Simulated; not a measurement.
Harmonic frequencies (cm⁻¹) at PBE0-D4/def2-TZVP from the program: 25, 72, 112, 207, 368, 458, 468, 496, 557, 624, 671, 704, 718, 841, 874, 884, 891, 980, 989, 1380, 1920, 2129, 2137, 2149, 3059, 3122, 3963.

Each molecule was computed in one conformer, which needn't be the lowest.

Which molecule is it?
A. `C=[C]([GaH2])[InH2]`
B. `[SiH3]C1[SiH2][SiH2]1`
C. `[OH][AlH][CH2][GeH3]`
D. `O[SiH](F)NBS`

C.

Wall times of runs on species here: PBE0-D4/def2-TZVP vibrational analysis (4 runs), 2.1 to 6.4 min each. They ran on 2 to 4 threads of various AMD EPYC and Arm Neoverse processors. Shared hosts; development build.
